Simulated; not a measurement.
`CO[Si](F)(Cl)Cl` + HCl → `CO[Si](Cl)(Cl)Cl` + H–F at 700 K and 1 bar (ligand exchange at the Si–F bond).

Calculated with an electronic-structure code (gas phase, PBE0-D4/def2-TZVP geometries, no zero-point term in ΔE). CBS: MP2 limit from def2 TZ/QZ plus the TZ coupled-cluster correction, frozen cores. This one scheme is used for every species. Each species was taken in one conformer, which may not be the lowest.

```json
{"species": "`CO[Si](F)(Cl)Cl`", "CCSD(T)/CBS energy (Eh)": "-1423.67729", "H − E (kJ/mol)": "209.0", "S (J/(mol·K))": "494.2"}
{"species": "HCl", "CCSD(T)/CBS energy (Eh)": "-460.38127", "H − E (kJ/mol)": "38.4", "S (J/(mol·K))": "211.8"}
{"species": "`CO[Si](Cl)(Cl)Cl`", "CCSD(T)/CBS energy (Eh)": "-1783.64494", "H − E (kJ/mol)": "207.7", "S (J/(mol·K))": "505.7"}
{"species": "H–F", "CCSD(T)/CBS energy (Eh)": "-100.39570", "H − E (kJ/mol)": "45.2", "S (J/(mol·K))": "198.5"}
```

H − E and S are ideal-gas, rigid-rotor, harmonic terms from PBE0-D4/def2-TZVP, for one conformer and one mirror image of each species. 1 Eh = 2625.50 kJ/mol, R = 8.31446 J/(mol·K).

Q: By hand: ΔE, ΔH, ΔS and ΔG.

A: ΔE = (-1783.64494) + (-100.39570) − (-1423.67729) − (-460.38127) = 0.01792 Eh = 47.0 kJ/mol. Δ(H − E) = 207.7 + 45.2 − 209.0 − 38.4 = 5.5, so ΔH = 52.5 kJ/mol. ΔS = 505.7 + 198.5 − 494.2 − 211.8 = -1.8 J/(mol·K). ΔG = 52.5 − 700 × (-1.8)/1000 = 53.8 kJ/mol.

Q: By hand: the equilibrium constant, and the temperature at which ΔG would vanish if ΔH and ΔS stayed fixed.

A: log₁₀ K = −ΔG/(RT ln 10) = -4.0. ΔH and −TΔS have one sign here, so there is no such temperature.

The number of gas molecules stays the same, so ΔS is small and ΔH decides. A doubt of 5 kJ/mol in ΔE shifts log₁₀ K by 0.4 here. Other conformers and mirror images would add mixing entropy, several J/(mol·K) or more a flexible species. Modes under 60 cm⁻¹, often nearly free rotors, make the harmonic entropy too high. These are equilibria of isolated gas molecules and say nothing of rates. Largest T1 diagnostic: 0.010 (customary marks: 0.02 for closed shells, 0.045 for open ones).

ΔS is within the doubt of such terms, so its sign, and with it that verdict, could turn.

Wall times of runs on species here (2 to 9 atoms): PBE0-D4/def2-TZVP relaxation (4 runs), 0.65 to 37 s each; PBE0-D4/def2-TZVP vibrational analysis (4 runs), 1.2 s to 3.6 min each. They ran on 2 to 4 threads of Arm Neoverse V1 (where recorded). Some hosts were shared with other jobs. The program was a development build.
